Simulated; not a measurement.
Results of a calculation; reference values are marked as such.
Fe3+, configuration [Ar] 3d5.

Level of theory: non-relativistic Kohn-Sham, AM05, spin-unpolarised, spherical densities, point nucleus (a radial shooting solver on a logarithmic mesh with Libxc functionals).

Energy parts (eV):
part                      energy
total                 -34260.998
kinetic                34224.628
electron-nucleus      -80731.047
Hartree                13661.247
exchange-correlation   -1415.826

Orbitals (lengths in bohr, moments of r in powers of bohr; r(max) is where P^2 peaks):
orbital  occ.  eigenvalue (eV)   r(max)       <r^4>
1s          2        -6956.989  0.03901  0.00005643
2s          2        -842.7974   0.2256     0.01296
2p          6        -733.1085   0.1811    0.009640
3s          2        -128.5470   0.7070      0.9360
3p          6         -96.2635   0.7133       1.232
3d          5         -43.4460   0.6913       3.294

The highest occupied level is 3d at -43.446 eV. The density falls to 0.001 e/bohr^3 at r = 2.73 bohr. The electron density at the nucleus is 1.187e+04 e/bohr^3. Summed over all electrons, <r^2> = 13.27 bohr^2, which gives a Langevin (diamagnetic) susceptibility term of -10.5 x 10^-6 cm^3/mol. Virial ratio -V/T = 2.00106. For comparison, the ionisation energy in NIST's Atomic Spectra Database is 54.91 eV (measured). In exact Kohn-Sham theory the highest level is minus the ionisation energy, but local and semilocal functionals leave it too shallow, through self-interaction and a potential that decays too fast; potentials with the right tail come closer.

Beside tabulated values, note that spin-unpolarised runs miss the spin-polarisation part of the exchange energy of open shells.

Timing: the run behind this took 0.07 s on one thread (processor not recorded).
